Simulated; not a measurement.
Results at the PBE0-D4/def2-TZVP geometry: HOMO–LUMO gap (B3LYP/def2-TZVPP) 6.10 eV; size of the dipole moment (B3LYP/def2-TZVPP) 1.33 D; size of the dipole moment (ωB97M-V/def2-TZVPP) 1.36 D.

Each molecule was computed in one conformer, which needn't be the lowest.

(1) Which molecule gave them?
A. `[CH3][Sn]([F])([F])[Br]`
B. `[CH3][Sn]([NH2])([NH2])[NH2]`
C. `[Cl][SnH]([Cl])[Cl]`
D. `[Cl][Sn]([Cl])([Cl])[c]1ccccc1`

Answers

(1) B. The others give `[Cl][SnH]([Cl])[Cl]`: 6.54, 2.00, 2.04; `[CH3][Sn]([F])([F])[Br]`: 6.39, 4.06, 4.03; `[Cl][Sn]([Cl])([Cl])[c]1ccccc1`: 5.61, 4.38, 4.27.

B3LYP here is the variant with VWN-RPA as its local correlation; programs differ in this.

Wall times of runs on species here: PBE0-D4/def2-TZVP vibrational analysis (4 runs), 54 s to 5.1 min each. They ran on 4 threads of various AMD EPYC, Arm Neoverse and Intel Xeon processors, plus one NVIDIA H100 GPU for one of the runs. Shared hosts and GPUs; development build.
